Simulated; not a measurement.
Reactions of `CC1[NH][AlH][O]1`.

Gas-phase electronic energies from the program, PBE0-D4/def2-TZVP geometries. CCSD(T)/CBS is the MP2 limit (def2-TZVPP, def2-QZVPP) plus CCSD(T) − MP2 in def2-TZVPP, frozen cores. This one scheme is used for every species, atoms too. For atomizations the MP2-based limit and the directly extrapolated one differ by several kJ/mol either way, and by 10 to 25 for some Ge, Se and Sn compounds, so smaller differences from it don't rank the levels. DFT in def2-TZVPP. No spin–orbit coupling; open shells (•) take unrestricted orbitals. Spin–orbit coupling would lower the free atoms: a little for Al, C, O. Bonds to Se, Ti are less sure, by a few kJ/mol each and by 10 to 20 or more in all where they break to atoms, as the def2 sets lack core-valence functions. Scalar relativity is left out up to krypton. Each species was taken in one conformer, which may not be the lowest.

| reaction | B2PLYP (kJ/mol) | PBE0-D4 (kJ/mol) |
| --- | --- | --- |
| `CC1[NH][AlH][O]1` + H₂ → `C1[NH][AlH][O]1` + CH₄ | -50 | -45 |
| `CC1[NH][AlH][O]1` → Al• + 2 C• + 6 H• + N• + O• | 4132 | 4178 |
| `CC1[NH][AlH][O]1` + `CO[SiH2]S[SiH2]O` → `CO[SiH2]S[SiH2]OC` + `C1[NH][AlH][O]1` | 91 | 93 |
| `CC1[NH][AlH][O]1` + `[OH][Ti]([F])([F])[SeH]` → `C[Se][Ti]([OH])([F])[F]` + `C1[NH][AlH][O]1` | 27 | 30 |
| `CC1[NH][AlH][O]1` → `[CH3][AlH][C](=N)O` | 145 | 148 |
| `CC1[NH][AlH][O]1` → `[CH2]` (triplet) + `C1[NH][AlH][O]1` | 449 | 456 |

Problem. Give the CCSD(T)/CBS values in the same order. (Estimate.)

Solution. The program gave: -43, 4180, 97, 29, 153, 461 kJ/mol.

Largest T1 diagnostic: 0.023, for `[OH][Ti]([F])([F])[SeH]`.

Wall times of runs on species here (2 to 17 atoms): PBE0-D4/def2-TZVP vibrational analysis (5 runs), 0.15 s to 1.7 min each on 2 to 4 threads; PBE0-D4/def2-TZVP relaxation (10 runs), 0.15 s to 2.8 min each on 2 to 4 threads, plus one NVIDIA H100 GPU for 4 of the runs. They ran on AMD EPYC 7R13 or Intel Xeon Platinum 8488C (where recorded). Some hosts and some GPUs were shared with other jobs. The program was a development build.
